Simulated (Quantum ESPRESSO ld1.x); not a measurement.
Q: These are the eigenvalues of the occupied orbitals of an atom or ion with whole-number occupations (eV). All-electron calculation, Dirac Kohn-Sham, LDA (Slater exchange, VWN5 correlation), spin-unpolarised, spherical densities, point nucleus. Program: ld1.x of Quantum ESPRESSO 7.5.

orbital  eigenvalue
1s1/2       -123660
2s1/2      -24607.9
2p1/2      -23803.4
2p3/2      -19540.2
3s1/2      -7444.32
3p1/2      -7081.58
3p3/2      -6085.21
3d3/2      -5520.09
3d5/2      -5319.93
4s1/2      -2994.23
4p1/2      -2830.30
4p3/2      -2540.16
4d3/2      -2283.59
4d5/2      -2227.64
4f5/2      -1902.96
4f7/2      -1886.62

Which element is it, and in what charge state? The configuration may be excited. Open shells, if any, are shared by 2j + 1.

A: Z = 94, plutonium, charge +41: Pu41+ in [Kr] 4d10 4f7. The list shows which subshells hold electrons but not how many an open one holds; the 1s level, -4544.4 hartree, gives Z - s = 95.3 by -(Z - s)^2/2, which with screening and relativity narrows Z to a few neighbours, and the depths of the outer levels then fix element, charge and occupations together.

The run behind this took 0.89 s of wall time on one thread (processor not recorded).
